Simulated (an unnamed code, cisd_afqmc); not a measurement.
Species: CH₄Sn, charge 0, singlet. As in other simple stannylenes, the singlet is the ground state. CH4Sn (SMILES [CH3][SnH]).
B3LYP-D3(BJ)/def2-TZVP minimum from the unnamed code:
```xyz
6

Sn     0.0001     0.2489     0.2470
H     -0.2332     1.4282    -1.0758
C      0.0251    -1.4497    -1.1662
H      0.8311    -1.3051    -1.8903
H     -0.9132    -1.4668    -1.7268
H      0.1610    -2.4034    -0.6589
```

Total energies in def2-SVP, 12 correlated electrons, 10 frozen orbitals. Open shells are spin-unrestricted; no spin-orbit coupling. Correlated methods leave the cores frozen (noble-gas shells, and filled d and f shells in the p block). Past Kr the def2 sets carry scalar-relativistic core potentials. The Monte Carlo rows (phaseless AFQMC, CISD trial, step 0.005/hartree) carry one-sigma bars that omit the constraint's bias. Outlying blocks are dropped, and bars are widened where a walk drifts. Over all cases where full CI ran beside it in this data, AFQMC minus full CI had a median of +0.1 mEh and passed +0.4 mEh in a tenth of the cases. Spin-orbit terms, left out, reach several kcal/mol for Br and I, and more for heavier atoms. The restricted determinant of CH4Sn ([CH3][SnH], singlet) is unstable towards broken spin symmetry in at least one set run.

```
method         program         energy (Eh)  minus CCSDTQ (mEh)
----------  ----------  ------------------  ------------------
HF             unnamed          -253.47850              262.45
MP2            unnamed          -253.69772               43.22
CCSD           unnamed          -253.73304                7.90
CCSD(T)        unnamed          -253.73981                1.13
CCSDT(Q)       unnamed          -253.74095                0.00
CCSDTQ         unnamed          -253.74094                0.00
AFQMC/CISD  cisd_afqmc  -253.7402 ± 0.0004           0.8 ± 0.4
```

Rough core times of the unnamed code's runs on a shared machine: CCSD(T) under 20 s, CCSDT(Q) 30 s, CCSDTQ 40 min.
